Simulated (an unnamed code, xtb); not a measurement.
C2HFSe: which of two isomers lies lower

Structure X is `FC#C[SeH]`, a singlet and structure Y is `FC=C=[Se]`, a singlet. Both are isolated molecules in the gas phase, relaxed with PBE0-D3(BJ)/def2-SVP.

Question: Estimate which is lower in electronic energy at CCSD(T)/def2-TZVPP, and by roughly how much.

Answer: The CCSD(T)/def2-TZVPP calculation puts structure Y lower, by 0.786 eV.

Level by level:

```tsv
level	geometry	E(Y) − E(X) (eV)	departure from the last row (eV)	job, with rough time for the two
GFN2-xTB	GFN2-xTB	−0.588	+0.198	optimisation
HF/STO-3G	GFN2-xTB	−0.177	+0.609	single point, 0.28 s
r2SCAN-D4/def2-SVP	GFN2-xTB	−0.892	−0.105	single point, 1.6 s
PBE0-D3(BJ)/def2-SVP	PBE0-D3(BJ)/def2-SVP	−0.770	+0.017	optimisation, 15 s
HF/def2-TZVPP	PBE0-D3(BJ)/def2-SVP	−0.599	+0.188	part of the CCSD(T) run
MP2/def2-TZVPP	PBE0-D3(BJ)/def2-SVP	−0.705	+0.081	part of the CCSD(T) run
CCSD(T)/def2-TZVPP	PBE0-D3(BJ)/def2-SVP	−0.786		single point, 38 s
```

As drawn, Y has 1 C=C, 1 C=Se, 1 C–H in place of 1 C≡C, 1 C–Se, 1 Se–H.

The levels shown agree on the order. The largest departure from CCSD(T)/def2-TZVPP is that of HF/STO-3G, 0.609 eV.

With harmonic frequencies from PBE0-D3(BJ)/def2-SVP (ideal gas, rigid rotor, one conformer each, 400 K, 1 atm): the zero-point term adds +0.088 eV; ΔH is −0.724 and ΔG −0.696 eV.

The correlated steps freeze 12 core orbitals; the filled d shell of Se is correlated, in a basis made for valence electrons. Mirror images aren't counted in ΔG. Run with the unnamed code, xtb 6.7.1; the last row on 1 thread of Intel(R) Xeon(R) 6975P-C (Granite Rapids) on a shared host.

Wall times with 5 atoms in the input: unnamed code (10 runs), 0.14 to 29 s each. They ran on one thread of Intel Xeon 6975P-C (Granite Rapids). Each time covers all that its run computed. The machines were shared, and the unnamed code was a development build.
